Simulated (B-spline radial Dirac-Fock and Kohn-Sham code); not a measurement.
## Ionisation of each subshell: Mt⁷⁷⁺

System: Mt⁷⁷⁺, configuration [Ar] 3d10 4s2 4p2 (predicted ground configuration); nuclear rms radius 6.0196 fm (A = 277).

Level of theory: relaxed Dirac-Fock hole states (ΔSCF) with Breit and QED corrections and a finite nucleus; a radial finite-basis atomic code. No correlation. Energies are counted from the vacuum level.

All terms are in eV, carry their sign (relaxation lowers the binding energy) and add up to the binding energy; ⟨r⟩ is the mean radius of the orbital in the initial state.

```
subshell  −ε (Koopmans)  relaxation    Gaunt  retardation      QED  binding energy  ⟨r⟩ (bohr)
       K       184374.9      -73.10  -980.77        93.90  -477.56        182937.4       0.010
      L1        41538.8      -26.02  -135.58        11.66   -89.79         41299.1       0.042
      L2        40511.6      -32.85  -221.40        16.28   -16.94         40256.7       0.033
      L3        31168.8      -23.22  -124.37        32.57   -13.60         31040.2       0.046
      M1        14875.9       -5.07   -32.74         3.34   -21.26         14820.1       0.110
      M2        14408.5       -6.40   -50.60         3.23    -4.72         14350.0       0.102
      M3        12055.9       -4.10   -28.46         7.76    -4.37         12026.7       0.123
      M4        11376.2       -5.93   -22.34         2.41     0.97         11351.3       0.105
      M5        10955.1       -5.08   -16.38         2.66     0.05         10936.3       0.111
      N1         7263.7       -0.58   -11.71         1.35    -7.32          7245.4       0.220
    N2,3         6512.8       -0.52   -12.45         2.48    -1.60          6500.7       0.244
```

For the deepest level, K (1s), the Breit terms make up -0.485 % of the binding energy, QED -0.261 % and orbital relaxation -0.040 %.

Spin-orbit splittings: 2p 9216.5 eV, 3p 2323.3 eV, 3d 415.0 eV.

Going to the tabulated ground configuration of the next ion removes an electron from N2,3 (4p), computed at 6500.7 eV. NIST lists 7030 ± 120 eV as the ionisation energy of this species (theoretical), +529.27 eV from the computed value. Where a p, d or f shell is open in either ion the computed value averages over both j values and all terms, while the table refers to the lowest levels; that difference holds spin-orbit splitting (largest in heavy or highly charged ions), term energies where several electrons share open shells, and correlation, and it can reach 10 % or more.
